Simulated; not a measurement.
Program: an electronic-structure code. Geometries: PBE0-D4/def2-TZVP. ΔE: electronic, gas phase. CBS: MP2 limit from def2 TZ/QZ plus the TZ coupled-cluster correction, frozen cores. This one scheme is used for every species. DFT in def2-TZVPP. B3LYP here is the variant with VWN-RPA as its local correlation; programs differ in this. Scalar relativity is left out up to krypton. One conformer a species, not always the lowest.

`[CH3][Zn][CH2]F` + `[SiH3]N[SiH3]` → `[CH3][Zn][N]([SiH3])[SiH3]` + `CF`  (ligand exchange at a Zn–C bond)

`[CH3][Zn][CH2]F`:

```xyz
9

C    -1.965   -0.083    0.099
Zn   -0.034    0.010   -0.052
C     1.932    0.098   -0.172
F     2.486   -0.162    1.092
H    -2.264   -0.336    1.119
H    -2.374   -0.845   -0.570
H    -2.426    0.874   -0.159
H     2.296    1.082   -0.490
H     2.350   -0.638   -0.867
```

`[SiH3]N[SiH3]`:

```xyz
10

Si   -0.203   -1.257    0.904
N     0.306   -0.319   -0.453
Si    0.090    1.367   -0.749
H    -1.107   -0.406    1.716
H     0.938   -1.700    1.753
H    -0.923   -2.482    0.463
H     0.854   -0.815   -1.143
H    -0.851    1.880    0.278
H    -0.469    1.601   -2.108
H     1.366    2.131   -0.661
```

`[CH3][Zn][N]([SiH3])[SiH3]`:

```xyz
14

C     1.201   -0.444   -2.756
Zn    0.442   -0.162   -1.012
N    -0.288    0.108    0.663
Si   -0.808   -1.271    1.545
Si   -0.405    1.721    1.241
H     1.171   -1.504   -3.017
H     2.242   -0.113   -2.781
H     0.644    0.112   -3.513
H    -2.265   -1.231    1.861
H    -0.082   -1.430    2.838
H    -0.550   -2.489    0.721
H     0.124    2.641    0.190
H     0.387    1.942    2.485
H    -1.811    2.120    1.537
```

`CF`:

Cartesian coordinates in Å:
```
C 0.060 0.009 0.004
F -1.298 -0.190 -0.094
H 0.483 -0.740 0.678
H 0.247 1.010 0.398
H 0.508 -0.090 -0.987
```

```csv
level,ΔE (kJ/mol),difference from CCSD(T)/CBS
PBE-D4,-77.9,14.0
r2SCAN-D4,-86.9,5.0
PBE0-D4,-83.9,8.0
B3LYP-D4,-83.7,8.2
ωB97X-V,-83.5,8.4
ωB97M-V,-81.2,10.7
B2PLYP,-85.1,6.8
PBE,-72.5,19.4
r2SCAN,-85.3,6.6
PBE0,-78.9,13.0
B3LYP,-75.1,16.8
HF/def2-TZVPP,-92.1,-0.2
MP2/def2-TZVPP,-97.9,-6.0
SCS-MP2/def2-TZVPP,-96.1,-4.2
CCSD/def2-TZVPP,-91.8,0.1
CCSD(T)/def2-TZVPP,-93.4,-1.5
HF/def2-QZVPP,-94.1,-2.2
MP2/def2-QZVPP,-97.7,-5.8
SCS-MP2/def2-QZVPP,-95.9,-4.0
HF/CBS(def2),-94.4,-2.5
MP2/CBS(def2),-96.4,-4.5
CCSD/CBS(def2),-90.4,1.5
CCSD(T)/CBS,-91.9,0
```

Largest T1 diagnostic among the species: 0.014.

From PBE to PBE0 (25 % exact exchange), in def2-TZVPP and without D4, ΔE moves by −6.4 kJ/mol. The D4 term adds −8.6 kJ/mol with B3LYP and −5.0 kJ/mol with PBE0; it sums over pairs of atoms, weighted by their polarisabilities, and B3LYP, whose exchange is more repulsive, gets the larger term.

CCSD(T)/CBS has its own doubt, a few kJ/mol, so smaller differences from it don't rank the levels.

Wall-clock times of runs on species here (5 to 14 atoms): PBE-D4/def2-TZVPP single point (4 runs), 0.7 to 3.6 s each on 2 to 4 threads, plus one NVIDIA H100 GPU for one of the runs; B3LYP-D4/def2-TZVPP single point (4 runs), 0.8 to 7 s each on 2 to 4 threads, plus one NVIDIA H100 GPU for one of the runs; CCSD(T)/def2-TZVPP single point (2 runs), 1.5 to 13 s each on 2 threads, plus one NVIDIA H100 GPU for one of the runs; PBE0-D4/def2-TZVP vibrational analysis (3 runs), 7.5 s to 2.8 min each on 2 threads, plus one NVIDIA H100 GPU for one of the runs. They ran on AMD EPYC 7R13 or Intel Xeon 6975P-C (where recorded). Some hosts and some GPUs were shared, and the program was a development build.
